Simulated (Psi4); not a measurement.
C$_{2}$ (SMILES [C]=[C]), singlet, geometry from GFN2-xTB. This molecule has strong multireference character, so MP2 on a single closed-shell determinant is outside its reliable domain here.

Here is a job for Psi4.
```
memory 2 GB

molecule {
0 1
C    -0.00000000   -0.00000000   -0.58034761
C     0.00000000    0.00000000    0.58034761
}

set {
  basis def2-tzvp
  freeze_core true
  mp2_type conv
  scf_type pk
  puream true
  d_convergence 1e-8
}

energy('mp2')
print_variables()
```

Question: What does this run give for the nuclear repulsion energy, number of basis functions, total energy, MP2 correlation energy?

Answer: 
```
Property                        Result
-------------------------  -----------
nuclear repulsion energy    16.4129 Eh
number of basis functions           62
total energy               -75.7412 Eh
MP2 correlation energy      -0.3485 Eh
```
